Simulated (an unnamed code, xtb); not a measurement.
Gas-phase reaction R1 + R2 + R3 → P1, each structure at its B3LYP-D3(BJ)/def2-SVP stationary point, reached from a drawn start (curvature not checked).
R1, H6O7Si2 (SMILES O[Si](O)(O)O[Si](O)(O)O) (charge 0, multiplicity 1, Z-matrix in Å and degrees):
```
O
Si 1 1.6399
O 2 1.6437 1 116.37
H 3 0.9641 2 116.86 1 80.75
O 2 1.6491 1 108.71 3 121.66
H 5 0.9643 2 115.77 1 26.88
Si 1 1.6625 2 134.08 3 94.06
O 7 1.6466 1 105.16 2 -91.06
H 8 0.9640 7 115.74 1 -164.17
O 7 1.6482 8 115.47 9 76.69
H 10 0.9744 7 112.67 8 93.39
O 7 1.6499 8 108.01 9 -44.30
H 12 0.9643 7 114.74 8 152.02
O 2 1.6684 1 104.40 7 -21.76
H 14 0.9649 2 116.25 1 158.79
```
P1, FH9O8Si2 (SMILES F.O.O[Si](O)(O)O[Si](O)(O)O) (charge 0, multiplicity 1):
| atom | x (Å) | y (Å) | z (Å) |
|---|---|---|---|
| O | 2.8104 | -0.8711 | -0.0307 |
| Si | 1.1962 | -1.0356 | 0.2036 |
| O | 0.6944 | -2.5180 | -0.2758 |
| O | 0.9014 | -0.6678 | 1.7981 |
| O | 0.3301 | 0.1310 | -0.6266 |
| Si | -1.3189 | 0.2054 | -0.9784 |
| O | -1.5167 | 0.8953 | -2.4536 |
| O | -1.7296 | -1.4244 | -1.0121 |
| O | -2.1490 | 1.0233 | 0.1341 |
| H | 3.1900 | -1.3182 | -0.7962 |
| H | -0.2391 | -2.5070 | -0.5661 |
| H | 1.4701 | -1.0948 | 2.4511 |
| H | -1.2080 | 0.3969 | -3.2187 |
| H | -2.6443 | -1.6198 | -0.7708 |
| H | -1.6258 | 1.3657 | 0.9234 |
| F | 1.2414 | 2.4505 | -0.0130 |
| H | 0.9866 | 1.6195 | -0.4013 |
| O | -0.4976 | 1.7768 | 2.0030 |
| H | -0.0364 | 0.9358 | 2.1846 |
| H | 0.1453 | 2.2566 | 1.4452 |
R2, HF (SMILES F) (charge 0, multiplicity 1):
```
atom   x (Å)   y (Å)    z (Å)
----  ------  ------  -------
F     0.0000  0.0000  -0.4624
H     0.0000  0.0000   0.4624
```
R3: H2O (SMILES O), charge 0, multiplicity 1.

P less R. No zero-point or thermal terms. One arrangement of each flexible species, with no search for the lowest. No counterpoise correction.

Correlated levels freeze the cores.

Codes used: unnamed code; xtb for the GFN methods. No computed number here is a measurement.

What reaction energy does SCS-MP2/cc-pV(D+d)Z give?

-29.0 kcal/mol

Estimate the reaction energy that B3LYP/def2-TZVPP returns for this input.

-17.4 kcal/mol

What reaction energy does GFN2-xTB give?

-26.6 kcal/mol
